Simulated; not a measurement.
Program: an electronic-structure code. Geometries: PBE0-D4/def2-TZVP. ΔE: electronic, gas phase. CCSD(T)/CBS is the MP2 limit (def2-TZVPP, def2-QZVPP) plus CCSD(T) − MP2 in def2-TZVPP, frozen cores. Functionals use def2-TZVPP. B3LYP here is the variant with VWN-RPA as its local correlation; programs differ in this. Each species was taken in one conformer, which may not be the lowest.

Consider the formal exchange of groups at the Si–S bond: `N[SiH2]S[SiH](N)Cl` + `OCF` → `N[Si@@H](Cl)[C@H](O)F` + `N[SiH2]S`.

**Question.** Is it downhill or uphill in electronic energy at CCSD(T)/CBS, and by how much? (An estimate is asked.)

**Answer.** The calculation gave: Uphill: ΔE = +103.9 kJ/mol.

**Question.** What do these levels give: PBE0-D4, B2PLYP, r2SCAN, PBE0, B3LYP, SCS-MP2/def2-QZVPP? (Estimate.)

**Answer.** The program gave: PBE0-D4 108.1, B2PLYP 97.7, r2SCAN 102.4, PBE0 100.2, B3LYP 88.4, SCS-MP2/def2-QZVPP 106.4 kJ/mol.

Largest T1 diagnostic among the species: 0.011.

From PBE to PBE0 (25 % exact exchange), in def2-TZVPP and without D4, ΔE moves by +5.2 kJ/mol. In def2-TZVPP, CCSD(T) changes the Hartree–Fock value by +8.7 kJ/mol (the triples alone add +3.0 kJ/mol) and MP2 changes it by +18.7 kJ/mol.

Wall-clock times of runs on species here: PBE0-D4/def2-TZVP relaxation (4 runs), 6.5 to 59 s each. They ran on 2 to 4 threads of various AMD EPYC and Arm Neoverse processors (where recorded), plus one NVIDIA H100 GPU for one of the runs. Some shared hosts and GPUs; development build.
